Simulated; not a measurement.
Reactions of FH₆NOSi₂, SMILES `N[SiH](F)[SiH2]O`.

Computed with an electronic-structure code on PBE0-D4/def2-TZVP structures; ΔE is electronic, products minus reactants. CCSD(T)/CBS adds triple-zeta CCSD(T) − MP2 to the extrapolated MP2 energy (def2 sets, frozen cores). This one scheme is used for every species, atoms too. DFT in def2-TZVPP. Open shells (•) are unrestricted, without spin–orbit coupling. Spin–orbit coupling would lower the free atoms: a little for F, O, Si. Bonds to Ga are less sure, by a few kJ/mol each and by 10 to 20 or more in all where they break to atoms, as the def2 sets lack core-valence functions. Scalar relativity is left out up to krypton. One conformer a species, not always the lowest.

| reaction | HF/CBS(def2) (eV) | r2SCAN-D4 (eV) |
| --- | --- | --- |
| `N[SiH](F)[SiH2]O` + CH₄ → `C[SiH](F)[SiH2]O` + NH₃ | 0.79 | 0.72 |
| `N[SiH](F)[SiH2]O` + `[F][Al]1[CH2][GaH]1` → `N[SiH](F)[SiH2]F` + `[OH][Al]1[CH2][GaH]1` | 0.03 | 0.06 |
| `N[SiH](F)[SiH2]O` + `C=C(O)OC` → `CO[SiH](N)F` + `C=C(O)[SiH2]O` | -1.80 | -1.51 |
| `N[SiH](F)[SiH2]O` → `O[SiH](F)N[SiH3]` | -1.26 | -1.01 |
| `N[SiH](F)[SiH2]O` → F• + 6 H• + N• + O• + 2 Si• | 28.85 | 40.02 |
| `N[SiH](F)[SiH2]O` + `CC(=S)CCl` → `N[SiH](F)CCl` + `CC(=S)[SiH2]O` | -0.53 | -0.47 |
| `N[SiH](F)[SiH2]O` + CH₃SH → `CS[SiH2]O` + `N[SiH2]F` | -0.98 | -0.91 |
| `N[SiH](F)[SiH2]O` + `F[SiH2]P[SiH3]` → `O[SiH2]P[SiH3]` + `N[SiH](F)[SiH2]F` | -0.05 | -0.04 |
| `N[SiH](F)[SiH2]O` + `CC1(F)CO1` → `C[SiH](F)[SiH2]O` + `NC1(F)CO1` | 0.84 | 0.78 |
| `N[SiH](F)[SiH2]O` + `C[NH][AlH][Cl]` → `O[SiH2][AlH][Cl]` + `CN[SiH](N)F` | 0.06 | 0.16 |

(1) Give the CCSD(T)/CBS values in the same order. (Estimate.)

Largest T1 diagnostic: 0.015, for `CC(=S)[SiH2]O`.

Results:

(1) Computed: 0.71, 0.07, -1.67, -1.07, 40.33, -0.50, -0.94, -0.04, 0.84, 0.13 eV.

Wall times of runs on species here (4 to 12 atoms): PBE0-D4/def2-TZVPP single point (24 runs), 0.25 to 9.1 s each on 2 to 4 threads; r2SCAN-D4/def2-TZVPP single point (24 runs), 0.6 to 12 s each on 2 to 4 threads; CCSD(T)/def2-TZVPP single point (24 runs), 0.55 s to 9.7 min each on 2 to 4 threads, plus one NVIDIA H100 GPU for one of the runs; PBE0-D4/def2-TZVP vibrational analysis (18 runs), 1.7 s to 11 min each on 2 to 4 threads. They ran on various AMD EPYC, Arm Neoverse and Intel Xeon processors (where recorded). Some hosts and some GPUs were shared, and the program was a development build.
